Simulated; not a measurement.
Q: Coulomb parameter of the 3d shell of the manganese ion Mn3+ in the model configuration [Ar] 3d3 4s1, as a second difference U = [E(n + 1) + E(n - 1) - 2 E(n)] / (1)^2 with all orbitals relaxed. "Bare": the charge of the atom changes with n. "Screened": the 4s shell takes up the change at fixed total charge, which measures U(3d,3d) + U(4s,4s) - 2 U(3d,4s). Method: scalar-relativistic Kohn-Sham, PBEsol, spin-unpolarised, spherical densities, finite nucleus; Fermi nuclear charge, rms radius 3.7057 fm; computed with a radial shooting solver on a logarithmic mesh with Libxc functionals. Estimate both.

A: U(bare) = 19.410 eV, U(screened by 4s) = 4.738 eV, against the Slater integral F0(3d,3d) = 25.319 eV with frozen orbitals.

Time and hardware: 5 timed runs behind this took 0.06 to 0.07 s of wall time each (median 0.07 s), on one thread (processor not recorded).
